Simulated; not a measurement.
The numbers below are computed, except where a source is named.
All-electron atom: Bk2+ in [Rn] 5f8.5 7p0.5 (fractional occupations, a model configuration). Level of theory: scalar-relativistic Kohn-Sham, PBE, spin-polarised, spherical densities, finite nucleus; open shells are filled with parallel spins first (spin-orbit coupling, left out, can overturn this in heavy ions); Fermi nuclear charge, rms radius 5.82 fm (estimated from 0.836 A^(1/3) + 0.57 fm) (a radial shooting solver on a logarithmic mesh with Libxc functionals).

Normalised radial functions P(r) = r R(r), r in bohr:

r           6p up    7p up
0.001162   0.0035   0.0012
0.0016     0.0057   0.0021
0.002203   0.0094   0.0034
0.003059   0.0156   0.0056
0.004212   0.0252   0.0091
0.005801   0.0402   0.0145
0.008052   0.0629   0.0226
0.01109    0.0934   0.0336
0.01527    0.1300   0.0468
0.0212     0.1641   0.0590
0.02919    0.1725   0.0620
0.0402     0.1248   0.0449
0.05581   -0.0036  -0.0014
0.07686   -0.1673  -0.0603
0.1058    -0.2363  -0.0849
0.1469    -0.0638  -0.0225
0.2023     0.2453   0.0886
0.2787     0.2969   0.1057
0.3868    -0.1212  -0.0465
0.5327    -0.4861  -0.1732
0.7336    -0.1915  -0.0534
1.01       0.5270   0.2041
1.402      0.9238   0.2713
1.931      0.7411   0.0190
2.66       0.3503  -0.3594
3.692      0.0919  -0.5699
5.085      0.0124  -0.4603
7.002      0.0007  -0.2044
9.72       0.0000  -0.0403
13.39      0.0000  -0.0030

6p up: eigenvalue -41.584 eV, 4 radial nodes at r = 0.0554, 0.157, 0.359, 0.802 bohr, <r> = 1.64 bohr, 90 % of the charge inside 2.37 bohr. 7p up: eigenvalue -11.323 eV, 5 radial nodes at r = 0.0554, 0.157, 0.357, 0.785, 1.96 bohr, <r> = 4.26 bohr, 90 % of the charge inside 6.07 bohr.

Timing: the run behind this took 0.38 s (wall time) on one thread (processor not recorded).
